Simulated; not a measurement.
```yaml
crystal:
  periodic: [false, false, false]
  atoms:
    - {symbol: C, position_ang: [-0.156556, 0.222027, 1.619446]}
    - {symbol: C, position_ang: [0.730499, -0.901245, 2.224277]}
    - {symbol: C, position_ang: [1.807676, 0.148795, -1.163098]}
    - {symbol: C, position_ang: [-1.194508, 1.990933, -1.505134]}
    - {symbol: C, position_ang: [-1.207310, -1.523916, -1.303660]}
    - {symbol: Sn, position_ang: [-0.254494, 0.273143, -0.040980]}
    - {symbol: H, position_ang: [-1.212599, 0.585121, 2.106995]}
    - {symbol: H, position_ang: [0.305748, 1.244257, 2.248050]}
    - {symbol: H, position_ang: [0.644803, -0.999449, 3.341262]}
    - {symbol: H, position_ang: [-0.007356, -2.211370, 2.275310]}
    - {symbol: H, position_ang: [1.686401, -1.019929, 1.858288]}
    - {symbol: H, position_ang: [1.887498, 0.415982, -2.223096]}
    - {symbol: H, position_ang: [2.062661, -0.576138, -0.506789]}
    - {symbol: H, position_ang: [2.528090, 1.177150, -0.532002]}
    - {symbol: H, position_ang: [-1.046283, 1.886920, -2.087327]}
    - {symbol: H, position_ang: [-0.678739, 2.831048, -0.837832]}
    - {symbol: H, position_ang: [-2.116066, 2.123919, -0.863102]}
    - {symbol: H, position_ang: [-1.200779, -1.483126, -2.185377]}
    - {symbol: H, position_ang: [-2.215615, -1.395766, -0.592908]}
    - {symbol: H, position_ang: [-0.461088, -2.711740, -0.711790]}
basis:
  gaussian: {orbitals: def2-mTZVPP}
total_charge: 1
magnetization: {spin_polarized: false, initial_magnetization: 1}
hamiltonian: {xc: {name: wB97X}}
scf: {omitted_lower_state_checks: [starts]}
output: {forces: true}
```

```sh
$ dft run in.yaml --threads 4 --pin off --events-out ev --progress --plain --max-ram 4787MiB
```

Shortened log:

```
Functional definition: wB97X
1983 factors; integrals over basis functions are off by at most 1.2e-3 eV
461 factors; integrals over basis functions are off by at most 7.3e-6 eV
mean field evaluation 1: about -11197.2819 eV, gradient 8.1e1 eV
mean field evaluation 2: about -11197.5540 eV, gradient 8.1e1 eV
mean field evaluation 4: about -11211.8835 eV, gradient 2.0e1 eV
mean field evaluation 8: about -11213.2373 eV, gradient 1.5e0 eV
mean field evaluation 16: about -11213.2835 eV, gradient 1.2e-1 eV
mean field evaluation 32: about -11213.2839 eV, gradient 6.6e-5 eV
mean field -11213.28393094 eV, -412.0805838252 hartree, gradient 1.5e-5 eV, S^2 0.750000; 0 other end points of the search recorded, 0 dependent functions left out
reference -11213.28389069 eV, -412.0805823460 hartree; 33, 32 occupied and 168, 169 virtual orbitals, 1983 factors
Total energy: -11213.28389069 eV, -412.0805823460 hartree
Atom 0 at    -0.156556     0.222027     1.619446 Å, force     0.485974     3.271761    21.627713 eV/Å
Atom 1 at     0.730499    -0.901245     2.224277 Å, force    -6.537566    -4.383521     3.361478 eV/Å
Atom 2 at     1.807676     0.148795    -1.163098 Å, force    -0.336486     6.537562     2.454715 eV/Å
Atom 3 at    -1.194508     1.990933    -1.505134 Å, force   -19.481085    14.996450    87.436596 eV/Å
Atom 4 at    -1.207310    -1.523916    -1.303660 Å, force    -0.284110    -4.552556    18.375948 eV/Å
Atom 5 at    -0.254494     0.273143    -0.040980 Å, force     0.579325     3.309077   -22.114676 eV/Å
Atom 6 at    -1.212599     0.585121     2.106995 Å, force     2.130407    -2.209112    -0.500604 eV/Å
Atom 7 at     0.305748     1.244257     2.248050 Å, force    -0.743223    -2.393577    -2.606268 eV/Å
Atom 8 at     0.644803    -0.999449     3.341262 Å, force     0.780309     1.112891    -0.980366 eV/Å
Atom 9 at    -0.007356    -2.211370     2.275310 Å, force     2.354906     3.716918    -1.201831 eV/Å
Atom 10 at     1.686401    -1.019929     1.858288 Å, force     2.012563    -0.249268    -0.932739 eV/Å
Atom 11 at     1.887498     0.415982    -2.223096 Å, force    -0.019000    -1.247845     0.379461 eV/Å
Atom 12 at     2.062661    -0.576138    -0.506789 Å, force     2.095843    -3.466594     0.321642 eV/Å
Atom 13 at     2.528090     1.177150    -0.532002 Å, force    -2.609023    -2.845494    -1.937752 eV/Å
Atom 14 at    -1.046283     1.886920    -2.087327 Å, force    19.444438   -14.105010   -80.485946 eV/Å
Atom 15 at    -0.678739     2.831048    -0.837832 Å, force    -0.079364    -1.574513    -2.423531 eV/Å
Atom 16 at    -2.116066     2.123919    -0.863102 Å, force     0.040122    -0.494604    -2.738204 eV/Å
Atom 17 at    -1.200779    -1.483126    -2.185377 Å, force    -0.055291     0.862405   -13.378096 eV/Å
Atom 18 at    -2.215615    -1.395766    -0.592908 Å, force     2.491959    -0.328392    -2.529856 eV/Å
Atom 19 at    -0.461088    -2.711740    -0.711790 Å, force    -2.270699     4.043425    -2.127683 eV/Å
Dipole moment:    -0.313647    -0.295920     0.390969 e Å
Checks for a lower state left out: starts
```

Hardware: 4 threads of Arm Neoverse V2 on a shared host. Wall time 26 s, peak host memory 1.1 GiB.

In the def2 sets Sn takes a core potential; there is no spin–orbit coupling.

With spin_polarized false and unpaired electrons the run is restricted open-shell.

The dipole of an ion depends on the origin.
